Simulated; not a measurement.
Computed with an electronic-structure code on PBE0-D4/def2-TZVP structures; ΔE is electronic, products minus reactants. CCSD(T)/CBS is the MP2 limit (def2-TZVPP, def2-QZVPP) plus CCSD(T) − MP2 in def2-TZVPP, frozen cores. This one scheme is used for every species. DFT in def2-TZVPP. For Ge outer-core shells are correlated without core-valence functions, which leaves a few kJ/mol of doubt a bond. Scalar relativity is left out up to krypton. One conformer a species, not always the lowest.

Reaction (formal hydrolysis of a C–C bond): `CC#[C][GeH3]` + H₂O → `OC#[C][GeH3]` + CH₄

```tsv
species	ωB97M-V energy (Eh)
`CC#[C][GeH3]`	-2194.72818
H₂O	-76.43342
`OC#[C][GeH3]`	-2230.64504
CH₄	-40.49280
```

Task: Work out ΔE.

Result: ΔE = (-2230.64504) + (-40.49280) − (-2194.72818) − (-76.43342) = 0.02376 Eh = +14.9 kcal/mol. CCSD(T)/CBS gives +17.8 kcal/mol.

Largest T1 diagnostic among the species: 0.013.

In def2-TZVPP, CCSD(T) changes the Hartree–Fock value by +1.7 kcal/mol (the triples alone add −0.1 kcal/mol) and MP2 changes it by +2.9 kcal/mol. From PBE to PBE0 (25 % exact exchange), in def2-TZVPP and without D4, ΔE moves by +1.1 kcal/mol.

Wall-clock times of runs on species here (3 to 10 atoms): B97M-V/def2-TZVPP single point (3 runs), 0.55 to 9.5 s each on 2 threads; CCSD(T)/def2-TZVPP single point (4 runs), 0.3 s to 1.9 min each on 2 to 4 threads. The processor was Arm Neoverse V2 (where recorded). Some hosts were shared, so the times are rough. The program was a development build.
